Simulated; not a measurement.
Results of a calculation; reference values are marked as such.
All-electron atom: Lr C in [He] 2s2 (the NIST ground configuration). Code: a radial shooting solver on a logarithmic mesh with Libxc functionals. Model: Dirac Kohn-Sham, PBE, spin-unpolarised, spherical densities, finite nucleus; Fermi nuclear charge, rms radius 5.95 fm (estimated from 0.836 A^(1/3) + 0.57 fm).

Normalised radial functions P(r) = r R(r) (large component), r in bohr:

```
   r/bohr * 2s1/2 (the largest magnitude, 4.67, reaches the edge; | marks zero)
0.0008493                             |        *
 0.001021                             |         *
 0.001227                             |          *
 0.001475                             |           *
 0.001773                             |            *
 0.002131                             |             *
 0.002562                             |             *
 0.003079                             |              *
 0.003701                             |              *
 0.004449                             |              *
 0.005348                             |              *
 0.006428                             |             *
 0.007726                             |           *
 0.009287                             |        *
  0.01116                             |    *
  0.01342                             *
  0.01613                       *     |
  0.01939                 *           |
   0.0233           *                 |
  0.02801      *                      |
  0.03367   *                         |
  0.04047  *                          |
  0.04865    *                        |
  0.05848        *                    |
  0.07029             *               |
  0.08449                   *         |
   0.1016                       *     |
   0.1221                           * |
   0.1467                            *|
```

2s1/2: eigenvalue -43106 eV, 1 radial node at r = 0.0135 bohr, <r> = 0.0455 bohr, 90 % of the charge inside 0.0726 bohr.

The calculation behind this took 0.02 s of wall time on one thread (processor not recorded).
